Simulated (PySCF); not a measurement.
Compound: C₅H₁₀Se.
SMILES: `CC(C)(C)C=[Se]`

A PySCF run (density fitting, gas phase, GFN2-xTB geometry) gave HOMO -4.55 eV, LUMO -2.73 eV, dipole 2.30 D and E = -2585.693 Eh.

Question: Which of these levels was it?
A. PW91/3-21G
B. wB97X/pcseg-1
C. HCTH407/def2-SVPD
D. CAM-B3LYP/def2-SVPD
E. wB97X/aug-cc-pVDZ

Answer: A. It is PW91/3-21G. All candidates on this geometry:

```tsv
level and settings	kind	basis functions	SCF cycles	E (Eh)	HOMO (eV)	LUMO (eV)	dipole (D)
HCTH407/def2-SVPD	GGA	221	13	-2598.9802	-5.09	-3.28	2.44
PW91/3-21G, grid level 3	GGA	87	13	-2585.6930	-4.55	-2.73	2.30
CAM-B3LYP/def2-SVPD	range-separated hybrid	221	13	-2597.6575	-7.40	-1.21	2.52
wB97X/aug-cc-pVDZ	range-separated hybrid	241	13	-2598.0574	-8.40	-0.21	2.57
wB97X/pcseg-1	range-separated hybrid	147	13	-2597.7512	-8.38	-0.10	2.35
```

The nearest other candidate, by the summed differences of HOMO and LUMO, is HCTH407/def2-SVPD: its HOMO differs by -0.54 eV and its LUMO by -0.55 eV. Cycle counts include a coarse-grid stage where the run had one.

The values belong to the conformer `[CH3:1][C:2]([CH3:3])([CH3:4])[CH:5]=[Se:6]`: C1–C2–C5–Se6 -3°.

Wall times with 16 atoms in the input: PW91/3-21G indirect spin-spin coupling, 12 s; wB97X/pcseg-1 NMR shielding, 22 s; TDDFT HCTH407/def2-SVPD, 44 s; wB97X/aug-cc-pVDZ NMR shielding, 52 s; TDDFT CAM-B3LYP/def2-SVPD, 2.4 min. They ran on one thread of Arm Neoverse V2 (where recorded). This isn't a like-for-like benchmark. Some hosts were shared, so the times are rough.
